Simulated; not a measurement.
Method: frozen-core CCSD(T)/cc-pVTZ // B3LYP-D3(BJ)/def2-TZVP run with an electronic-structure code. The geometry is that of the parent before the electron was removed.

Input:
```yaml
crystal:
  periodic: [false, false, false]
  atoms:
    - { symbol: N, position_ang: [-1.942203, 0.030875, 0.19236] }
    - { symbol: B, position_ang: [-0.600737, 0.163136, 0.538924] }
    - { symbol: C, position_ang: [0.555812, -0.330426, -0.412914] }
    - { symbol: N, position_ang: [1.753425, 0.518076, -0.310185] }
    - { symbol: H, position_ang: [-2.697652, 0.298306, 0.800722] }
    - { symbol: H, position_ang: [-2.251876, -0.336516, -0.693462] }
    - { symbol: H, position_ang: [-0.344956, 0.631454, 1.612212] }
    - { symbol: H, position_ang: [0.74905, -1.390283, -0.161757] }
    - { symbol: H, position_ang: [0.223284, -0.332436, -1.457043] }
    - { symbol: H, position_ang: [2.549591, 0.092957, -0.77007] }
    - { symbol: H, position_ang: [2.006262, 0.654853, 0.661214] }
basis:
  gaussian: { orbitals: cc-pVTZ }
correlation:
  method: ccsd_t
total_charge: 1
magnetization:
  spin_polarized: true
  initial_magnetization: 1
```

Output:

```
Functional definition: HF
1238 factors; integrals over basis functions are off by at most 1.0e-3 eV
mean field evaluation 1: about -4764.7796 eV, gradient 3.6e1 eV
mean field evaluation 2: about -4764.7816 eV, gradient 3.6e1 eV
mean field evaluation 4: about -4770.7832 eV, gradient 4.1e0 eV
mean field evaluation 8: about -4771.2084 eV, gradient 3.3e-1 eV
mean field evaluation 16: about -4769.4057 eV, gradient 1.8e1 eV
mean field evaluation 32: about -4769.2177 eV, gradient 3.6e0 eV
mean field evaluation 64: about -4768.3559 eV, gradient 3.4e0 eV
mean field evaluation 96: about -4769.7787 eV, gradient 3.8e-2 eV
mean field -4771.21071739 eV, -175.3387598215 hartree, gradient 1.6e-6 eV, S^2 0.762083; 5 other end points of the search recorded, 0 dependent functions left out
determinant -4771.21071739 eV, -175.3387598215 hartree, with singles and doubles -4790.57300252 eV, -176.0503106757 hartree
determinant -4769.77875668 eV, -175.2861362360 hartree, with singles and doubles -4788.89230708 eV, -175.9885462573 hartree
determinant -4769.55701771 eV, -175.2779874791 hartree, with singles and doubles -4789.52475568 eV, -176.0117883147 hartree
determinant -4768.54174346 eV, -175.2406768384 hartree, with singles and doubles -4788.49516800 eV, -175.9739516656 hartree
4 core orbitals not correlated
reference -4771.21071739 eV, -175.3387598215 hartree; 12, 11 occupied and 202, 203 virtual orbitals, 1238 factors
second order -17.89945356 eV of doubles, -0.00000000 eV of singles
cycle   1  -19.08808698 eV  change    -1.5e0 eV  update   2.7e-2
cycle   2  -19.13125501 eV  change   -4.3e-2 eV  update   8.0e-3
cycle   3  -19.13257210 eV  change   -1.3e-3 eV  update   5.2e-3
cycle   4  -19.13619334 eV  change   -3.6e-3 eV  update   3.7e-3
cycle   5  -19.14157817 eV  change   -5.4e-3 eV  update   2.4e-3
cycle   6  -19.14293175 eV  change   -1.4e-3 eV  update   1.1e-3
cycle   7  -19.14333311 eV  change   -4.0e-4 eV  update   6.2e-4
cycle   8  -19.14318875 eV  change    1.4e-4 eV  update   3.6e-4
cycle   9  -19.14297938 eV  change    2.1e-4 eV  update   2.2e-4
cycle  10  -19.14280069 eV  change    1.8e-4 eV  update   1.2e-4
cycle  11  -19.14289538 eV  change   -9.5e-5 eV  update   6.9e-5
cycle  12  -19.14288997 eV  change    5.4e-6 eV  update   4.9e-5
cycle  13  -19.14290859 eV  change   -1.9e-5 eV  update   2.8e-5
perturbative correction -0.72773546 eV, -0.0267437848 hartree
Total energy: -4791.08136144 eV, -176.0689925213 hartree
```

Cost: around 40 core-minutes (rough).
